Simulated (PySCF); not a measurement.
## Ionisation energy of Lr⁹³⁺ by level of theory

Lr⁹³⁺ [Ne] (1S) → Lr⁹⁴⁺ [He] 2s2 2p5 (2P), as a difference of total energies. Computed with PySCF 2.14 in an even-tempered Gaussian basis (18 s from 89 bohr⁻², ratio 2.2; 13 p from 120 bohr⁻², ratio 2.2; 5 d from 440 bohr⁻², ratio 2.4; 5 f from 660 bohr⁻², ratio 2.4; 4 g from 990 bohr⁻², ratio 2.4), with the spin-free X2C one-electron Hamiltonian (Gaussian nucleus). Correlated levels: nothing frozen; virtual orbitals above 40 to 60 times the deepest correlated orbital energy dropped. The calculations carry no spin-orbit coupling.

```tsv
method	ionisation energy (eV)
UHF	34301.8
PBE	34294.4
PBE0	34296.8
r2SCAN	34304.1
revPBE	34293.6
B97-3	34295.5
MP2 (all electrons)	34304.1
```

Estimate what SCS-MP2 (all electrons) gives.

34303.9 eV, closest to MP2 (all electrons) among the rows shown.

Estimate what LDA gives.

34290.4 eV, closest to revPBE among the rows shown.

A first-order spin-orbit estimate (lowest level to lowest level, LS coupling) adds -1947.7 eV.

For this ion Breit and QED terms and the two-electron picture change, all absent here, outweigh the differences among the correlated methods.

For comparison: 32400 ± 400 eV (theoretical estimate listed by NIST; NIST Atomic Spectra Database, ionization energies).
